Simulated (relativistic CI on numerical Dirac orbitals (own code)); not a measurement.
## Charge states of americium

Calculated at this level of theory: Dirac-Coulomb-Breit CI, orbitals from a KLI potential per configuration, QED by a radiative potential, valence Slater integrals scaled by 0.9 (own radial code, finite nucleus).

Each species is treated in one configuration, given outside its closed core. Radial values are for the open shell of highest l, unscaled and averaged over j; ζ includes the Breit term. Labels give the leading LS character, summed over repeated terms.

| Ion | Configuration | Its lowest level | LS weight (%) | ζ (cm⁻¹) | Next level | E (cm⁻¹) | ⟨r⟩ (bohr) | ⟨r²⟩ (bohr²) |
| --- | --- | --- | --- | --- | --- | --- | --- | --- |
| Am | 5f7 7s2 | 8S°_7/2 | 85 | 2403 | J = 7/2 (mixed) | 18388 | 1.382 | 2.498 |
| Am⁺ | 5f7 7s | 9S°_4 | 86 | 2371 | 7S°_3 | 4389.9 | 1.359 | 2.347 |
| Am²⁺ | 5f7 | 8S°_7/2 | 86 | 2346 | J = 7/2 (mixed) | 19419 | 1.331 | 2.199 |
| Am³⁺ | 5f6 | 7F_0 | 56 | 2545 | 7F_1 | 2207.5 | 1.253 | 1.898 |
| Am⁴⁺ | 5f5 | 6H°_5/2 | 71 | 2752 | 6H°_7/2 | 3757.7 | 1.195 | 1.699 |
| Am⁵⁺ | 5f4 | ? | ? | ? | ? | ? | ? | ? |
| Am⁶⁺ | 5f3 | 4I°_9/2 | 82 | 3181 | 4I°_11/2 | 8320 | 1.109 | 1.437 |
| Am⁷⁺ | 4f14 5d10 5f3 6s2 6p5 | 5H_3 | 87 | 3203 | 5H_4 | 3056.7 | 1.09 | 1.38 |

**Question.** Fill in the row of Am⁵⁺.

**Answer.** Its lowest level 5I_4; LS weight (%) 82; ζ (cm⁻¹) 2964; Next level 5I_5; E (cm⁻¹) 5620.7; ⟨r⟩ (bohr) 1.148; ⟨r²⟩ (bohr²) 1.552.

With one configuration, terms of near-neutral atoms and ions can be 10 to 25 % off, and close levels can change places.

At low charge ζ of a weakly bound d or f electron comes out too small.

Cost: 8 timed runs behind this took 0.23 to 0.88 s of wall time each (median 0.33 s), on one thread (processor not recorded).
